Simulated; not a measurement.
Exchange energies: the exact (Fock) value of the Kohn-Sham orbitals and density-functional approximations, as 100 (|E| - |E exact|)/|E exact|, negative where the magnitude is too small. Species: Bi [Hg] 6p3; Cr [Ar] 3d5 4s1; Zn2+ [Ar] 3d10; Am+ [Rn] 5f7 7s1; Sr+ [Kr] 5s1. Method: non-relativistic Kohn-Sham, LDA (Slater exchange, Perdew-Wang correlation), spin-polarised, spherical densities, point nucleus; computed with a radial shooting solver on a logarithmic mesh with Libxc functionals. Every spin shell is full or empty, so the densities are truly spherical. Functionals are evaluated on that one density, not self-consistently.

functional             Bi        Cr      Zn2+       Am+       Sr+
exact (hartree)  -366.035  -47.5747  -69.0900  -454.573  -101.705
LDA                 -3.75     -6.40     -5.75     -3.51     -5.42
B88                 +0.05     +0.36     +0.33     +0.07     +0.06
PBEsol              -1.78     -2.69     -2.45     -1.67     -2.48
revPBE              -0.27     +0.13     +0.06     -0.25     -0.24
RPBE                -0.24     +0.23     +0.14     -0.22     -0.17
PW86                -0.42     +0.62     +0.40     -0.44     0.00
WC                  -0.62     -0.93     -0.81     -0.57     -0.94
AM05                -3.56     -5.72     -5.20     -3.34     -5.00
B86b                -0.02     +0.41     +0.34     0.00     +0.06
G96                 +0.45     +0.53     +0.56     +0.48     +0.34
EV93                -0.54     +0.82     +0.47     -0.55     -0.08
APBE                +0.22     +0.84     +0.73     +0.22     +0.41
r2SCAN              -0.20     +0.24     +0.16     -0.22     -0.04
MVS                 +0.06     +0.11     +0.18     +0.04     +0.03

Time and hardware: 5 timed runs behind this took 0.23 to 0.48 s of wall time each (median 0.28 s), on one thread (processor not recorded).
